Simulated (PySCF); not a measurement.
Molecule: `P[BH2-][AsH3+]`, AsBH7P.

Molfile (atoms numbered from 1):
```
AsBH7P
     RDKit          3D

 10  9  0  0  0  0  0  0  0  0999 V2000
    1.6833    0.7676    0.6058 P   0  0  0  0  0  0  0  0  0  0  0  0
    0.4328   -0.6254   -0.0322 B   0  0  0  0  0  0  0  0  0  0  0  0
   -1.4272    0.0220    0.5575 As  0  0  0  0  0  4  0  0  0  0  0  0
    2.8691    0.0120    0.3654 H   0  0  0  0  0  0  0  0  0  0  0  0
    1.8018    1.5276   -0.5985 H   0  0  0  0  0  0  0  0  0  0  0  0
    0.3066   -0.8085   -1.2290 H   0  0  0  0  0  0  0  0  0  0  0  0
    0.5425   -1.6462    0.6278 H   0  0  0  0  0  0  0  0  0  0  0  0
   -2.6336   -0.8157    0.2073 H   0  0  0  0  0  0  0  0  0  0  0  0
   -1.9107    1.3654    0.0674 H   0  0  0  0  0  0  0  0  0  0  0  0
   -1.6548    0.2062    2.0362 H   0  0  0  0  0  0  0  0  0  0  0  0
  1  2  1  0
  2  3  1  0
  1  4  1  0
  1  5  1  0
  2  6  1  0
  2  7  1  0
  3  8  1  0
  3  9  1  0
  3 10  1  0
M  CHG  2   2  -1   3   1
M  END
```

Geometry PBE0-D3(BJ)/def2-SVP throughout; GIAO in PySCF, gas phase, one conformer, non-relativistic; equivalent atoms averaged; functional PBE0.

(1) How do the shifts δ (against H3PO4, BF3·OEt2, AsH3, TMS at the same level) depend on the basis set? (ppm; last column core-seconds on 1 thread of an Arm Neoverse V1, shared host)

(2) Which nucleus moves most, in ppm?

(3) Taking the largest basis, pcSseg-2 (240 functions), as the yardstick, rank the others by their worst heavy-atom deviation.

Answers

(1) 
```tsv
basis set	functions	P1	B2	As3	H8/H9/H10	H6/H7	H4/H5	core-s
STO-3G	39	-161.5	-27.9	-15.1	2.25	0.76	-0.42	2.5
pcSseg-0	61	-349.0	-34.2	145.9	3.95	2.98	1.49	4.2
6-31G	63	-267.1	-32.8	187.4	3.98	2.84	1.55	4.7
6-31G*	78	-221.0	-32.1	251.2	4.22	2.42	1.95	5.5
cc-pVDZ	94	-228.0	-31.2	236.2	4.14	2.31	1.63	6.8
def2-SVP	99	-236.8	-33.8	251.8	4.18	2.21	1.66	6.1
pcSseg-1	117	-257.9	-37.3	291.3	4.18	2.22	1.91	9.4
aug-cc-pVDZ	149	-245.5	-33.4	261.6	4.32	2.41	1.85	16
def2-TZVP	158	-266.1	-36.4	289.1	4.32	2.34	2.02	13
cc-pVTZ	205	-258.5	-36.2	277.3	4.22	2.27	1.83	28
pcSseg-2	240	-260.7	-36.6	300.7	4.17	2.25	1.99	21
```

(2) As3 (arsenic bonded to B, 3 H): from -15.1 ppm with STO-3G to 300.7 ppm with pcSseg-2. The smallest spread is 2.08 ppm, at H8/H9/H10.

(3) pcSseg-1 9.4 ppm (117 functions), def2-TZVP 11.6 ppm (158 functions), cc-pVTZ 23.4 ppm (205 functions), aug-cc-pVDZ 39.1 ppm (149 functions), def2-SVP 48.9 ppm (99 functions), 6-31G* 49.5 ppm (78 functions), cc-pVDZ 64.5 ppm (94 functions), 6-31G 113.4 ppm (63 functions), pcSseg-0 154.8 ppm (61 functions), STO-3G 315.8 ppm (39 functions).

Relativistic effects, spin–orbit coupling among them, are left out; they matter for As and for the light atoms bonded to it.

A small basis that lands close on one nucleus may do so by chance; judge by the trend and by all nuclei.
